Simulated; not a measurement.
A set of 12 reactions (redistribution), with CCSD(T)/CBS values in kJ/mol:

| reaction | ΔE |
| --- | --- |
| `[F][InH][GeH3]` + `N[SiH2]CF` → `F[CH2][InH][F]` + `N[SiH2][GeH3]` | 62.5 |
| `COB(Br)C(C)C` + `[SiH3]S` → `COB(S)Br` + `CC(C)[SiH3]` | 0.7 |
| `[CH3][AlH][Se]C` + `FB(F)I` → `[CH3][AlH][I]` + `C[Se]B(F)F` | -51.9 |
| `C[S][K]` + `[AlH2][SH]` → `[SH][K]` + `C[S][AlH2]` | -22.0 |
| `[SiH3][SiH2][GeH2][GeH2][SiH2][GeH3]` + `N#C[SiH3]` → `N#[C][GeH3]` + `[SiH3][SiH2][GeH2][GeH2][SiH2][SiH3]` | 30.3 |
| `[NH2][SnH2][SiH2]O` + `CB(O)F` → `CB(F)[SiH2]O` + `[NH2][SnH2][OH]` | 186.5 |
| `C[O][Ge]([OH])([F])[Cl]` + `[CH3][Hf]([Cl])([Cl])[Cl]` → `[CH3][Ge]([OH])([F])[Cl]` + `C[O][Hf]([Cl])([Cl])[Cl]` | -164.2 |
| `O[SiH2]CS` + `[CH3][AlH][SiH2][SeH]` → `O[SiH2][SiH2][SeH]` + `[CH3][AlH][CH2]S` | -5.2 |
| `O[SiH](O)C[SiH2]Cl` + `[F][Ga]([F])[Cl]` → `O[SiH](O)C[SiH](Cl)Cl` + `[F][GaH][F]` | -11.2 |
| `[OH][SnH]([Cl])[Cl]` + `NCBCl` → `[NH2][SnH]([OH])[Cl]` + `ClBCCl` | 71.4 |
| `[OH][GaH][Cl]` + `CBCl` → `[Cl][GaH][Cl]` + `CBO` | -94.7 |
| `[OH][Ga]([Cl])[O][SiH3]` + `C[O][SnH2][NH2]` → `[NH2][Ga]([Cl])[O][SiH3]` + `C[O][SnH2][OH]` | -12.3 |

Program: an electronic-structure code. Geometries: PBE0-D4/def2-TZVP. ΔE: electronic, gas phase. CBS: MP2 limit from def2 TZ/QZ plus the TZ coupled-cluster correction, frozen cores. This one scheme is used for every species. DFT in def2-TZVPP. B3LYP here is the variant with VWN-RPA as its local correlation; programs differ in this. Elements past krypton have def2 core potentials. For Br, Ga, Ge, Hf, I, In, K, Se, Sn outer-core shells are correlated without core-valence functions, which leaves a few kJ/mol of doubt a bond. Scalar relativity is left out up to krypton. One conformer a species, not always the lowest. Close contacts that the SMILES don't draw, and that count in the energies: S···Al 2.50 Å in `[CH3][AlH][CH2]S`.

Give the mean, mean absolute and largest difference (level minus CCSD(T)/CBS, kJ/mol) for: PBE0-D4, B3LYP-D4, ωB97M-V, B2PLYP, PBE0, MP2/def2-TZVPP, SCS-MP2/def2-TZVPP, CCSD/def2-TZVPP, CCSD(T)/def2-TZVPP, HF/def2-QZVPP, MP2/def2-QZVPP, SCS-MP2/def2-QZVPP, HF/CBS(def2), MP2/CBS(def2). (Estimate.)

The calculation gave: 
```csv
level,mean,mean absolute,largest
PBE0-D4,0.1,3.7,11.6
B3LYP-D4,0.1,2.7,6.0
ωB97M-V,0.5,2.8,7.3
B2PLYP,0.3,2.3,-6.0
PBE0,0.1,3.6,9.6
MP2/def2-TZVPP,0.8,3.2,8.1
SCS-MP2/def2-TZVPP,0.6,2.6,6.1
CCSD/def2-TZVPP,1.3,2.3,8.2
CCSD(T)/def2-TZVPP,0.8,2.6,6.7
HF/def2-QZVPP,2.4,9.2,18.5
MP2/def2-QZVPP,0.4,2.3,5.4
SCS-MP2/def2-QZVPP,0.3,1.8,-4.2
HF/CBS(def2),2.4,9.2,18.6
MP2/CBS(def2),0.0,2.5,5.1
```

The largest T1 diagnostic in the set is 0.015, for `F[CH2][InH][F]` (customary mark 0.02).

CCSD(T)/CBS is a level of theory with its own doubt, and the functionals carry their triple-zeta basis error, so these figures describe this set and don't rank the functionals.

Wall-clock times of runs on species here (3 to 20 atoms): PBE0-D4/def2-TZVPP single point (48 runs), 0.65 to 13 s each on 2 to 6 threads, plus one NVIDIA H100 GPU for 5 of the runs; wB97M-V/def2-TZVPP single point (48 runs), 2.7 to 46 s each on 2 to 6 threads, plus one NVIDIA H100 GPU for 5 of the runs; CCSD(T)/def2-QZVPP single point (8 runs), 5 to 59 s each on 2 to 4 threads, plus one NVIDIA H100 GPU for 4 of the runs; PBE0-D4/def2-TZVP vibrational analysis (35 runs), 9 s to 3.6 min each on 2 to 4 threads, plus one NVIDIA H100 GPU for 2 of the runs. They ran on various AMD EPYC, Arm Neoverse and Intel Xeon processors (where recorded). Some hosts and some GPUs were shared with other jobs. The program was a development build.
